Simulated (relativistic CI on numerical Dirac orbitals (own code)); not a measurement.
**Slater and spin-orbit integrals, Mt5+**

Computed by Dirac-Coulomb-Breit CI, separate exchange-only KLI orbitals for each configuration, model QED (radiative potential, 1s self-energy scaled to tabulated hydrogen-like ionisation energies), valence Slater integrals scaled by 0.85, P86 correlation energy added to each configuration (own radial code, finite nucleus).

Slater integrals F^k, G^k are unscaled and averaged over j, outside the closed core [Xe] 4f14 5d10 5f14 6s2; ζ comes from projecting the Hamiltonian with its Breit term on Σ l·s of the shell.

- 6p6 6d4: F^2(6d,6d) = 65140, F^4(6d,6d) = 44248, ζ(6d) = 8502 cm⁻¹; <r>(6d) = 1.653, <r^2>(6d) = 3.073 (bohr units).
- 6p6 6d3 7s: F^2(6d,6d) = 65426, F^4(6d,6d) = 44449, ζ(6d) = 8793, G^2(6d,7s) = 34567 cm⁻¹; <r>(6d) = 1.644, <r^2>(6d) = 3.043, <r>(7s) = 2.157, <r^2>(7s) = 5.146 (bohr units).
- 6p6 6d3 7p: F^2(6d,6d) = 65934, F^4(6d,6d) = 44831, ζ(6d) = 9220.5, F^2(6d,7p) = 35835, G^1(6d,7p) = 17862, G^3(6d,7p) = 14682, ζ(7p) = 34863 cm⁻¹; <r>(6d) = 1.632, <r^2>(6d) = 2.999, <r>(7p) = 2.66, <r^2>(7p) = 7.87 (bohr units).

(1) Give the Racah parameters of the d shell in 6p6 6d4.

In this model ζ of a weakly bound d, f or g electron outside closed shells comes out too small, for d by up to a factor of two or three and at times with the wrong sign; that of an outer p electron is too small as well.

Averages of the first 10 configurations, taken without configuration mixing, which lowers the lowest level and can move excited configurations by several eV; other configurations of the list can lie among them:

```
Configuration  Parity  States  Average energy above the lowest level (eV)
      6p6 6d4    even     210                                         7.5
   6p6 6d3 7s    even     240                                        12.6
   6p6 6d3 7p     odd     720                                        27.0
   6p6 6d3 6f     odd    1680                                        40.7
6p6 6d2 7s 7p     odd     540                                        32.6
   6p6 6d3 6g    even    2160                                        59.0
   6p6 6d3 8s    even     240                                        40.9
   6p6 6d3 7d    even    1200                                        41.1
      6p5 6d5     odd    1512                                        64.3
   6p6 6d3 8p     odd     720                                        46.5
```

Answers

(1) B = F²/49 − 5F⁴/441 = 828 cm⁻¹ and C = 35F⁴/441 = 3512 cm⁻¹.

The run behind this needed 8.1 s on one thread of Arm Neoverse N1. The host was shared with other jobs.
